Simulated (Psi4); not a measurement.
The Psi4 input:
```
memory 2 GB

molecule {
1 2
  O    -0.00000000   -0.00000000   -1.68366881
  C    -0.00000000   -0.00000000   -0.55245407
  S     0.00000000    0.00000000    1.04900468
}

set basis 6-311g**
set reference uhf

energy('scf')
print_variables()
```

### Question
What <S^2> does HF/6-311G** in Psi4 give?

### Answer
0.842

### Question
Estimate the number of basis functions that HF/6-311G** returns for this input.

### Answer
62

### Question
What is the computed nuclear repulsion energy (HF/6-311G**)?

### Answer
78.9629 Eh

### Question
What is the computed total energy (HF/6-311G**)?

### Answer
-509.943449 Ha

These values belong to the state on which the SCF converged, which isn't shown to be the lowest.
